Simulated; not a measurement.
dibenziodolium, `c1ccc2c(c1)[I+]c1ccccc1-2`. Total charge 1; triplet. Geometry PBE-D4/def2-SVP, that of the charge +1 singlet; atoms count from 1.

```tsv
atom	x (Å)	y (Å)	z (Å)
C1	-2.995	1.720	-0.912
C2	-2.648	0.559	-1.622
C3	-1.486	-0.156	-1.310
C4	-0.629	0.272	-0.270
C5	-1.034	1.444	0.404
C6	-2.177	2.189	0.132
I7	0.372	1.944	1.938
C8	1.345	0.180	1.215
C9	2.534	-0.314	1.740
C10	3.038	-1.486	1.148
C11	2.354	-2.099	0.085
C12	1.159	-1.562	-0.407
C13	0.609	-0.386	0.152
H14	-3.910	2.276	-1.162
H15	-3.297	0.204	-2.436
H16	-1.230	-1.063	-1.878
H17	-2.445	3.096	0.690
H18	3.067	0.168	2.571
H19	3.977	-1.915	1.530
H20	2.760	-3.015	-0.368
H21	0.637	-2.056	-1.239
```

In the def2 sets I takes a core potential; there is no spin–orbit coupling. At PBE0-D4/def2-SVP a singlet of charge 1 lies 2.73 eV below the triplet at the same geometry.

Q: Estimate the Mulliken populations from the PBE0/def2-SVP orbitals of the program.

A: 
```tsv
atom	charge (e)	spin (α − β)
C1	0.04	0.32
C2	0.01	-0.09
C3	0.00	0.12
C4	0.10	0.12
C5	-0.20	0.36
C6	0.00	-0.12
I7	0.46	0.55
C8	-0.20	0.36
C9	0.00	-0.12
C10	0.04	0.32
C11	0.01	-0.09
C12	0.00	0.12
C13	0.10	0.12
H14	0.10	-0.01
H15	0.09	0.00
H16	0.07	0.00
H17	0.07	0.02
H18	0.07	0.02
H19	0.10	-0.01
H20	0.09	0.00
H21	0.07	0.00
```
Mulliken values depend strongly on the basis.

Q: Where does the spin sit?

A: Summed by element: C 1.43, I 0.55, H 0.02, of 2 unpaired in all. Largest on single atoms: I7 0.55, C8 0.36, C5 0.36.

Q: And the Mayer bond orders between heavy atoms (over 0.3)?

A: C1–C2 1.28 (1.41 Å); C1–C6 1.32 (1.41 Å); C2–C3 1.50 (1.40 Å); C3–C4 1.25 (1.41 Å); C4–C5 1.22 (1.41 Å); C4–C13 1.24 (1.46 Å); C5–C6 1.50 (1.39 Å); C5–I7 0.76 (2.14 Å); I7–C8 0.76 (2.14 Å); C8–C9 1.50 (1.39 Å); C8–C13 1.22 (1.41 Å); C9–C10 1.32 (1.41 Å); C10–C11 1.28 (1.41 Å); C11–C12 1.50 (1.40 Å); C12–C13 1.25 (1.41 Å).
